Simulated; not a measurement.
Fractional charge and spin in the 7s shell of bohrium: the spin-up occupation runs from 0 to 1 and the spin-down occupation from 0 to 1; the fullest corner is Bh, [Rn] 5f14 6d(up 2.5, down 2.5) 7s(up 1, down 1). Calculated with a radial shooting solver on a logarithmic mesh with Libxc functionals: scalar-relativistic Kohn-Sham, LDA (Slater exchange, Perdew-Wang correlation), spin-polarised, spherical densities, point nucleus. Energy (eV) minus the two flat planes that join the four corners (they meet along the diagonal where the two added fractions sum to one electron); zero is where a piecewise linear energy would lie.

\begin{tabular}{lrrrrr}
down \ up & 0 & 0.25 & 0.5 & 0.75 & 1 \\ \hline
0 & 0.000 & -0.708 & -0.940 & -0.702 & 0.000 \\
0.25 & -0.708 & -0.900 & -0.625 & 0.110 & -0.644 \\
0.5 & -0.940 & -0.625 & 0.146 & -0.574 & -0.853 \\
0.75 & -0.702 & 0.110 & -0.574 & -0.819 & -0.635 \\
1 & 0.000 & -0.644 & -0.853 & -0.635 & 0.000 \\
\end{tabular}

Corners above the fullest one (they belong to Bh+ and the next ion): (up 1, down 0) 10.911 eV, (up 0, down 1) 10.911 eV, (up 0, down 0) 29.587 eV. With half an added electron in each spin the energy lies 0.146 eV from the planes, and with half an added electron in spin up alone -0.940 eV. The planes are only a guide here: the flat-plane condition holds for ground states with one frontier orbital, while this shell lies below other occupied shells, so the corners above the fullest one are inner-hole states and not the ground states of those ions.

Timing: 15 timed runs behind this took 0.43 to 0.45 s of wall time each (median 0.44 s), on one thread (processor not recorded).
